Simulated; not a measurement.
Ag(CO)F (AgCOF). Total charge 0; triplet. Geometry PBE-D4/def2-TZVP, that of the neutral singlet; atoms count from 1.

| atom | x (Å) | y (Å) | z (Å) |
| --- | --- | --- | --- |
| Ag1 | 0.6557 | 0.1489 | 0.3544 |
| C2 | -1.0048 | -0.2090 | -0.5371 |
| O3 | -1.9875 | -0.4360 | -1.0693 |
| F4 | 2.3366 | 0.4961 | 1.2519 |

In the def2 sets Ag takes a core potential; there is no spin–orbit coupling. At PBE0-D4/def2-TZVP a singlet of charge 0 lies 4.44 eV below the triplet at the same geometry.

(1) Estimate the Mulliken populations from the PBE0/def2-TZVP orbitals of the program.

(2) Where does the spin sit?

(3) And the Mayer bond orders between heavy atoms (over 0.3)?

## Answers

(1) 
```json
{"atom": "Ag1", "charge (e)": "0.73", "spin (α − β)": "1.06", "d electrons": "9.38"}
{"atom": "C2", "charge (e)": "-0.21", "spin (α − β)": "0.52", "d electrons": "–"}
{"atom": "O3", "charge (e)": "-0.07", "spin (α − β)": "0.20", "d electrons": "–"}
{"atom": "F4", "charge (e)": "-0.45", "spin (α − β)": "0.21", "d electrons": "–"}
```
Mulliken values depend strongly on the basis.

(2) Summed by element: Ag 1.06, C 0.52, O 0.20, F 0.21, of 2 unpaired in all. Largest on single atoms: Ag1 1.06, C2 0.52, F4 0.21.

(3) Ag1–C2 1.01 (1.92 Å); Ag1–F4 0.67 (1.94 Å); C2–O3 2.21 (1.14 Å).
